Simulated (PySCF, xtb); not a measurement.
Al2(mu-Br)2(Cl)4 (Al₂Br₂Cl₄), SMILES [Cl][Al]([Br])[Cl].[Al]([Br])([Cl])[Cl] (of the two monomers; the molecule is their bridged dimer), neutral, multiplicity 1.

GFN2-xTB in xtb 6.7.1 at its own geometry gives an orbital gap of 6.17 eV and a dipole moment of 0.03 D.

Geometry: PBE0-D3(BJ)/def2-SVP. The isomer is the one that the SMILES or the coordinates give; other isomers of the formula were not compared.

### Question
What does PySCF with ωB97X/def2-SVP give? (Estimate from the structure and the level; the computed values follow.)

### Answer
gap 12.74 eV (levels -11.61 and 1.14 eV), dipole 0.01 D.
